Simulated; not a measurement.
All-electron atom: O+ in 1s1 2s2 2p3 3p1 (not the ground configuration). Method: scalar-relativistic Kohn-Sham, r2SCAN, spin-unpolarised, spherical densities, finite nucleus; meta-GGA in the generalised Kohn-Sham scheme; Fermi nuclear charge, rms radius 2.6991 fm; computed with a radial shooting solver on a logarithmic mesh with Libxc functionals.

X-ray form factor f0, the Fourier transform of the density (f0(0) = 7):

sin(theta)/lambda (1/angstrom),f0 (electrons)
0.05,6.619
0.1,5.867
0.15,5.201
0.2,4.644
0.25,4.104
0.3,3.563
0.4,2.578
0.5,1.835
0.6,1.342
0.8,0.863
1,0.697
1.25,0.605
1.5,0.530
2,0.378

Cost: the calculation behind this took 0.1 s of wall time on one thread of Arm Neoverse N1. The host was shared with other jobs, which can slow a run.
